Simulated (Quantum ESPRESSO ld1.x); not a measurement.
Results of a calculation; reference values are marked as such.
These are the eigenvalues of the occupied orbitals of an atom or ion with whole-number occupations (hartree). Code: ld1.x of Quantum ESPRESSO 7.5. Model: scalar-relativistic Kohn-Sham, LDA (Slater exchange, Perdew-Zunger correlation), spin-polarised, spherical densities, point nucleus.

| orbital | eigenvalue |
|---|---|
| 1s up | -4410.41 |
| 1s down | -4410.33 |
| 2s up | -940.779 |
| 2s down | -940.731 |
| 2p up | -805.934 |
| 2p down | -805.889 |
| 3s up | -336.952 |
| 3s down | -336.879 |
| 3p up | -299.046 |
| 3p down | -298.966 |
| 3d up | -267.931 |
| 3d down | -267.862 |
| 4s up | -168.600 |

Which element is it, and in what charge state? The configuration may be excited. Open shells, if any, are filled with parallel spins first.

Answer. Z = 92, uranium, charge +63: U63+ in [Ar] 3d10 4s1. The list shows which subshells hold electrons but not how many an open one holds; the 1s level, -4410.4 hartree, gives Z - s = 93.9 by -(Z - s)^2/2, which with screening and relativity narrows Z to a few neighbours, and the depths of the outer levels then fix element, charge and occupations together.

Time and hardware: the run behind this took 0.63 s (wall time) on one thread (processor not recorded).
